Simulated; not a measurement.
Results of a calculation; reference values are marked as such.
The neptunium ion Np87+, configuration [He] 2s2 2p2. Code: a radial shooting solver on a logarithmic mesh with Libxc functionals. Model: Dirac Kohn-Sham, PBE, spin-unpolarised, spherical densities, finite nucleus; open shells fill j = l - 1/2 first; Fermi nuclear charge, rms radius 5.7436 fm.

Normalised radial functions P(r) = r R(r) (large component), r in bohr:

r	1s1/2	2s1/2	2p3/2
0.0005925	2.0510	0.8667	0.0090
0.0007122	2.3258	0.9804	0.0127
0.0008561	2.6307	1.1055	0.0178
0.001029	2.9667	1.2420	0.0249
0.001247	3.3508	1.3959	0.0354
0.001499	3.7499	1.5528	0.0495
0.001802	4.1763	1.7162	0.0690
0.002183	4.6444	1.8892	0.0974
0.002624	5.1060	2.0506	0.1349
0.003154	5.5671	2.1988	0.1860
0.003791	6.0099	2.3215	0.2554
0.004593	6.4271	2.4051	0.3533
0.005521	6.7542	2.4223	0.4786
0.006637	6.9761	2.3538	0.6429
0.007978	7.0573	2.1736	0.8549
0.009666	6.9550	1.8379	1.1358
0.01162	6.6505	1.3519	1.4689
0.01397	6.1329	0.6933	1.8663
0.01679	5.4145	-0.1303	2.3211
0.02034	4.4958	-1.1268	2.8355
0.02445	3.5269	-2.1386	3.3287
0.02939	2.5642	-3.0951	3.7655
0.03561	1.6676	-3.8869	4.0837
0.0428	0.9864	-4.3068	4.1781
0.05145	0.5108	-4.2987	4.0071
0.06185	0.2255	-3.8537	3.5561
0.07494	0.0783	-3.0331	2.8419
0.09007	0.0224	-2.1030	2.0438
0.1083	0.0048	-1.2480	1.2838
0.1301	0.0007	-0.6166	0.6852
0.1577	0.0001	-0.2342	0.2885
0.1895	0.0000	-0.0709	0.0989

1s1/2: eigenvalue -129945 eV, 0 radial nodes, <r> = 0.0134 bohr, 90 % of the charge inside 0.0249 bohr. 2s1/2: eigenvalue -32231 eV, 1 radial node at r = 0.0163 bohr, <r> = 0.0541 bohr, 90 % of the charge inside 0.0854 bohr. 2p3/2 (empty): eigenvalue -27458 eV, 0 radial nodes, <r> = 0.0532 bohr, 90 % of the charge inside 0.0859 bohr.

Cost: the calculation behind this needed 0.03 s (wall time) on one thread (processor not recorded).
